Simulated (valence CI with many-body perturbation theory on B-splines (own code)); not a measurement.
## Mt77+: fill in the table

Computed by relativistic CI+MBPT: four valence electrons over a frozen Dirac-Fock core [Ar] 3d10, radial functions for each j: 11 s, 11 p, 9 d, 7 f, 5 g, 2 h, 1 i, with the one-electron correlation potential Σ1, the two-electron term Σ2, the three-electron term Σ3, Breit, model QED; selected CI, second order for the rest (own B-spline code, finite nucleus).

The last digits are not significant, and no measured levels were compared; by estimate large intervals hold to a few tenths of a per cent, small ones and those within an open d or f shell to about a per cent.

```csv
Level,E (× 10³ cm⁻¹)
(4s^2 4p1/2^2) J=0,0.00
(4s^2 4p1/2 4p3/2) J=1,6492.0
(4s^2 4p1/2 4p3/2) J=2,6546.3
(4s 4p1/2^2 4p3/2) J=2,8119.0
(4s 4p1/2^2 4p3/2) J=1,8309.7
(4s^2 4p1/2 4d3/2) J=2,8773.3
(4s^2 4p1/2 4d3/2) J=1,?
(4s^2 4p1/2 4d5/2) J=2,?
(4s^2 4p1/2 4d5/2) J=3,?
(4s 4p1/2^2 4d3/2) J=1,?
(4s 4p1/2^2 4d3/2) J=2,10478
(4s 4p1/2^2 4d5/2) J=3,11726
(4s 4p1/2^2 4d5/2) J=2,11839
(4s^2 4p1/2 4f5/2) J=3,12516
(4s^2 4p1/2 4f5/2) J=2,?
(4s^2 4p1/2 4f7/2) J=3,12961
(4s^2 4p1/2 4f7/2) J=4,?
(4s^2 4p3/2^2) J=2,13092
(4s^2 4p3/2^2) J=0,13213
(4s 4p1/2^2 4f5/2) J=2,14166
```

Levels are named by their leading jj configuration (3d3/2^4 stands for four electrons in 3d with j = 3/2), which in mixed levels can hold well under half, so a name can repeat and another be missing.

(1) The levels stand in rising order. What does the calculation give for the missing energies?

Answers

(1) (4s^2 4p1/2 4d3/2) J=1 9048.8; (4s^2 4p1/2 4d5/2) J=2 10117; (4s^2 4p1/2 4d5/2) J=3 10137; (4s 4p1/2^2 4d3/2) J=1 10418; (4s^2 4p1/2 4f5/2) J=2 12608; (4s^2 4p1/2 4f7/2) J=4 12967.

Time and hardware: the run behind this took 3.5 min of wall time on one thread of Arm Neoverse V1. The host was shared, so the time is rough.
